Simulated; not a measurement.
C2H8GaNO2, SMILES `C[N](C)[Ga]([OH])[OH]`. Total charge 0; spin multiplicity 1. Geometry: relaxed with PBE0-D4/def2-TZVP. It is one conformer, not always the lowest.

```xyz
14

C     0.809    0.540   -1.359
N    -0.041    0.339   -0.218
C    -0.973    1.415    0.012
Ga    0.020   -1.114    0.853
O    -1.114   -1.189    2.222
O     1.131   -2.496    0.655
H     1.418    1.450   -1.258
H     0.228    0.640   -2.288
H     1.496   -0.299   -1.493
H    -1.591    1.210    0.888
H    -1.643    1.558   -0.848
H    -0.452    2.368    0.183
H    -1.017   -1.991    2.740
H     1.730   -2.431   -0.090
```

(1) What is the dipole moment at B3LYP/def2-TZVPP? (Best estimate.)

(2) And with PBE, r2SCAN, ωB97M-V? (An estimate is asked.)

(3) Give the Mulliken charges with B3LYP, r2SCAN, PBE in def2-TZVPP. (Estimate.)

Results:

(1) The calculation gave: 1.84 D, with components (0.91, 0.57, -1.50) D in this frame, pointing from negative to positive charge.

(2) The calculation gave: PBE 1.74 D, r2SCAN 1.81 D, ωB97M-V 1.83 D.

(3) Computed: 
| atom | B3LYP | r2SCAN | PBE |
| --- | --- | --- | --- |
| C1 | -0.15 | -0.02 | -0.16 |
| N2 | -0.22 | -0.24 | -0.14 |
| C3 | -0.18 | -0.05 | -0.19 |
| Ga4 | 0.55 | 0.55 | 0.42 |
| O5 | -0.42 | -0.44 | -0.38 |
| O6 | -0.42 | -0.44 | -0.38 |
| H7 | 0.08 | 0.04 | 0.08 |
| H8 | 0.08 | 0.04 | 0.08 |
| H9 | 0.06 | 0.02 | 0.06 |
| H10 | 0.11 | 0.06 | 0.10 |
| H11 | 0.08 | 0.04 | 0.08 |
| H12 | 0.08 | 0.04 | 0.08 |
| H13 | 0.18 | 0.19 | 0.18 |
| H14 | 0.17 | 0.18 | 0.17 |

B3LYP here is the variant with VWN-RPA as its local correlation; programs differ in this.

Wall times of runs on this molecule (14 atoms): PBE0-D4/def2-TZVPP single point, 6.5 s; B97M-V/def2-TZVPP single point, 19 s; wB97M-V/def2-TZVPP single point, 23 s; PBE0-D4/def2-TZVP relaxation, 80 s; PBE0-D4/def2-TZVP vibrational analysis, 7.8 min. They ran on 4 threads of Arm Neoverse V1. The hosts were shared with other jobs. The program was a development build.
